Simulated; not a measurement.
Consider the ligand exchange at the Si–C bond: `[SiH3][C]1=[CH][GeH2]1` + `CS[Si]O` → `CS[Si]O[SiH3]` + `[CH]1=[CH][GeH2]1`.

Program: an electronic-structure code. Geometries: PBE0-D4/def2-TZVP. ΔE: electronic, gas phase. CCSD(T)/CBS adds triple-zeta CCSD(T) − MP2 to the extrapolated MP2 energy (def2 sets, frozen cores). This one scheme is used for every species. DFT in def2-TZVPP. For Ge outer-core shells are correlated without core-valence functions, which leaves a few kJ/mol of doubt a bond. Scalar relativity is left out up to krypton. Each species was taken in one conformer, which may not be the lowest.

```csv
level,ΔE (kcal/mol)
PBE0-D4,-14.3
ωB97M-V,-16.3
B2PLYP,-16.7
MP2/def2-TZVPP,-15.9
```

Question: What does CCSD(T)/CBS give? (Estimate.)

Answer: the program gave: -16.0 kcal/mol. The listed levels differ from it by 1.7, -0.3, -0.7, 0.1 kcal/mol.

Largest T1 diagnostic among the species: 0.014.

From PBE to PBE0 (25 % exact exchange), in def2-TZVPP and without D4, ΔE moves by −1.2 kcal/mol. In def2-TZVPP, CCSD(T) changes the Hartree–Fock value by +3.8 kcal/mol (the triples alone add +0.6 kcal/mol) and MP2 changes it by +4.5 kcal/mol.

CCSD(T)/CBS has its own doubt, a few kJ/mol and more with outer-core shells, so smaller differences from it don't rank the levels.

Wall-clock times of runs on species here (7 to 11 atoms): PBE0-D4/def2-TZVPP single point (4 runs), 2.2 to 2.9 s each; PBE0-D4/def2-TZVP vibrational analysis (2 runs), 72 s to 2.1 min each. They ran on 2 to 4 threads of various AMD EPYC, Arm Neoverse and Intel Xeon processors. The hosts were shared with other jobs. The program was a development build.
